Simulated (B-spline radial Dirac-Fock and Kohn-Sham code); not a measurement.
The computed values come from a radial B-spline solver: multi-electron Dirac-Fock with separately optimised hole states, Breit and Lamb-shift corrections added in first order. Free atoms and ions in their tabulated ground configurations, energies from the vacuum level.

Question: Order these levels by binding energy, lowest first.
A. Zr 3d3/2
B. Ta 4p3/2
C. Fm⁷⁺ 5p3/2
D. Tb⁺ 4p3/2
E. Cm 5p1/2
F. Cl³⁺ 2p3/2

Answer: A (190.9 eV), F (257.0 eV), D (301.0 eV), E (323.1 eV), C (398.5 eV), B (415.1 eV).

Question: Order these levels by binding energy, lowest first.
A. Kr²⁺ 1s
B. Np⁷⁺ 2s
C. Te²⁺ 1s
D. Mo²⁺ 1s
E. Ra⁶⁺ 2p1/2
F. Bi 2p1/2

Answer: A (14354.5 eV), F (15719.5 eV), E (18561.3 eV), D (20028.2 eV), B (22538.1 eV), C (31843.2 eV).

Question: Order these levels by binding energy, lowest first.
A. In⁴⁺ 2p1/2
B. Cf⁵⁺ 3d5/2
C. Si 1s
D. Rn⁵⁺ 3d3/2
E. Eu 3s
F. Hf 3p1/2

Answer: E (1809.6 eV), C (1848.7 eV), F (2375.0 eV), D (3081.3 eV), A (4000.2 eV), B (4326.4 eV).
